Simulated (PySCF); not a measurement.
NMR parameters of Mo(C(OH)H)(CO)5

Mo(C(OH)H)(CO)5, C6H2MoO6, point group C1.

Bonds: Mo1-C2 2.086 Å, Mo1-C6 2.066 Å, Mo1-C8 2.052 Å, Mo1-C10 2.048 Å, Mo1-C12 2.049 Å, Mo1-C14 2.045 Å, C2-O3 1.314 Å, C6-O7 1.144 Å, C8-O9 1.143 Å, C10-O11 1.144 Å, C12-O13 1.143 Å, C14-O15 1.145 Å. C2 carries H4; O3 carries H5.

GIAO calculations in PySCF on the PBE0-D3(BJ)/def2-SVP structure: isolated species, scalar relativity only through the core potential, equivalent atoms averaged; basis pcSseg-1 (def2-TZVP on Mo).

Question: Give the isotropic shieldings (ppm) with PBE0, wB97X-D.

Answer: 
| atoms | environment | PBE0 | wB97X-D |
| --- | --- | --- | --- |
| O7 | oxygen bonded to C | -139.3 | -144.3 |
| O9/O11/O13/O15 | oxygen bonded to C | -89.8 | -91.8 |
| O3 | oxygen bonded to C, H | -34.9 | -28.9 |
| C2 | carbon bonded to Mo, O, H | -170.2 | -178.8 |
| C6 | carbon bonded to Mo, O | -45.2 | -47.9 |
| C8/C10/C12/C14 | carbon bonded to Mo, O | -33.9 | -35.9 |
| H4 | hydrogen on a carbon bonded to Mo, O | 18.43 | 18.37 |
| H5 | hydrogen on an oxygen bonded to C | 21.81 | 22.03 |
| HOMO–LUMO gap (eV) | – | 4.15 | 7.41 |

Question: And the chemical shifts, against references computed in the same way?

Answer: 
```
         atoms  nucleus, reference   PBE0  wB97X-D
            O7            17O, H2O  473.9    477.5
O9/O11/O13/O15            17O, H2O  424.3    425.0
            O3            17O, H2O  369.5    362.1
            C2            13C, TMS  354.6    363.4
            C6            13C, TMS  229.6    232.5
C8/C10/C12/C14            13C, TMS  218.3    220.4
            H4             1H, TMS  12.84    13.01
            H5             1H, TMS   9.45     9.35
```

Question: Which part of the shielding of O7 depends on the functional?

Answer: Diamagnetic: PBE0 401, wB97X-D 401 ppm; paramagnetic: PBE0 -540, wB97X-D -545 ppm. The diamagnetic part, set mainly by inner electrons, hardly moves; the paramagnetic part goes with low-lying magnetically allowed excitations and carries the spread.

Mo is described by an effective core potential, so it has no shielding of its own here; spin–orbit effects on the atoms bonded to it, which can be large, are absent, and the values of these neighbours are rough. Unscaled 17O shifts of doubly bonded oxygen tend to come out too high, by tens of ppm or more. Experimental scales use liquid or dissolved standards, which lie at an offset from isolated H2O (liquid H2O: subtract about 36 ppm).

Wall-clock times with 15 atoms in the input: PBE0/pcSseg-1 Mo:def2-TZVP NMR shielding, 69 s; wB97X-D/pcSseg-1 Mo:def2-TZVP NMR shielding, 75 s. They ran on one thread of Intel Xeon 6975P-C. Each time covers all that its run computed. The hosts were shared with other jobs.
